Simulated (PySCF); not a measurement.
Field gradients from PBE0/pcSseg-1 densities (PySCF, non-relativistic) at GFN2-xTB geometries, isolated species, one conformer each; χzz is the principal value of largest magnitude, with Q(14N) = 0.02044 b. GFN2-xTB bond lengths can be off by several hundredths of an ångström, more for odd bonds, and the gradients follow them. The small basis limits the accuracy of the gradients.

(1) Rank these 14N sites by the size of the quadrupole coupling, smallest first.
A. The pyrrole-type nitrogen of `C#Cc1c[nH]cc1Cl`
B. N3 (pyridine-type nitrogen) in `[CH3:1][c:2]1[n:3][n:4][c:5]([Cl:6])[n:7]1[CH3:8]`
C. The amide nitrogen of `CC(=O)N1CC1`
D. N1 (cyano nitrogen) in `[N:1]#[C:2][SiH2:3][NH:4][CH:5]([CH2:6][NH2:7])[CH2:8][NH2:9]`

Answers

(1) A (2.968 MHz), C (4.557 MHz), B (4.925 MHz), D (5.553 MHz).

All sites together:

```tsv
nucleus	site	Vzz (au)	η	χzz (MHz)
14N	the amide nitrogen of CC(=O)N1CC1	-0.949	0.62	-4.557
14N	the pyrrole-type nitrogen of C#Cc1c[nH]cc1Cl	-0.618	0.10	-2.968
14N	N1 (cyano nitrogen) in [N:1]#[C:2][SiH2:3][NH:4][CH:5]([CH2:6][NH2:7])[CH2:8][NH2:9]	-1.156	0.06	-5.553
14N	N3 (pyridine-type nitrogen) in [CH3:1][c:2]1[n:3][n:4][c:5]([Cl:6])[n:7]1[CH3:8]	-1.025	0.34	-4.925
```

Cost: 4 timed runs behind this (PBE0/pcSseg-1 NMR shielding; inputs of 12 to 21 atoms) took 12 to 70 s of wall time each, on one thread of Arm Neoverse V1 or Arm Neoverse V2 (where recorded). Some hosts were shared, so the times are rough.
